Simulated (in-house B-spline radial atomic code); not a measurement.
**How G0W0 and RPA depend on the start: neutral radium**

Configuration [Rn] 7s2. Computed with an all-electron radial atomic-structure program (B-spline basis): all electrons, scalar-relativistic (spin-free one-electron X2C), finite nucleus, each spin shell either full or empty, empty states to l = 9 with an (l + 1/2)⁻⁴ tail; G0W0 by contour deformation at full frequency.

Without the two-electron picture change, the correlation of inner shells comes somewhat too large for so heavy an element.

| start | mean-field 7s (eV) | G0W0 (eV) | QP weight | RPA correlation (Eh) |
| --- | --- | --- | --- | --- |
| Hartree-Fock | -4.503 | -5.396 | 0.935 | -7.37 |
| LDA VWN5 | -3.404 | -5.374 | 0.779 | -7.8836 |
| PBE | -3.268 | -5.341 | 0.745 | -7.8767 |
| PBE0 | -3.749 | -5.424 | 0.859 | -7.7356 |
| r2SCAN | -3.312 | -5.457 | 0.831 | -7.785 |
| HSE06 | -3.452 | -5.394 | 0.801 | -7.7524 |
| B3LYP (VWN-RPA) | -3.644 | -5.403 | 0.839 | -7.7647 |
| SCAN | -3.337 | ? | ? | ? |
| TPSS | -3.239 | -5.356 | 0.746 | -7.8531 |
| BHandHLYP | -4.071 | -5.411 | 0.898 | -7.6073 |
| CAM-B3LYP | -4.469 | -5.407 | 0.916 | -7.7005 |
| LC-wPBE | -5.188 | -5.389 | 0.941 | -7.7002 |
| wB97X | -5.212 | ? | ? | ? |
| PBEsol | -3.293 | -5.356 | 0.760 | -7.8794 |
| BLYP | -3.121 | -5.270 | 0.697 | -7.878 |
| r2SCAN0 | -3.779 | -5.457 | 0.877 | -7.6751 |

(1) What G0W0 level, weight and RPA correlation energy follow from the wB97X start?

(2) What G0W0 level, weight and RPA correlation energy follow from the SCAN start?

(3) How much of the dependence on the start does G0W0 remove?

Answers

(1) G0W0 level -5.408 eV, weight 0.940, RPA correlation -7.671 hartree.

(2) G0W0 level -5.458 eV, weight 0.837, RPA correlation -7.7943 hartree.

(3) The mean-field levels span 2.09 eV and the G0W0 levels 0.188 eV. Against 5.278 eV (NIST, measured) the G0W0 removal energies are off by -0.01 to +0.18 eV, with spin-orbit coupling, Breit and QED terms left out.

Run times: 14 timed runs behind this needed 28 to 37 s of wall time each (median 34 s), on one thread (processor not recorded).
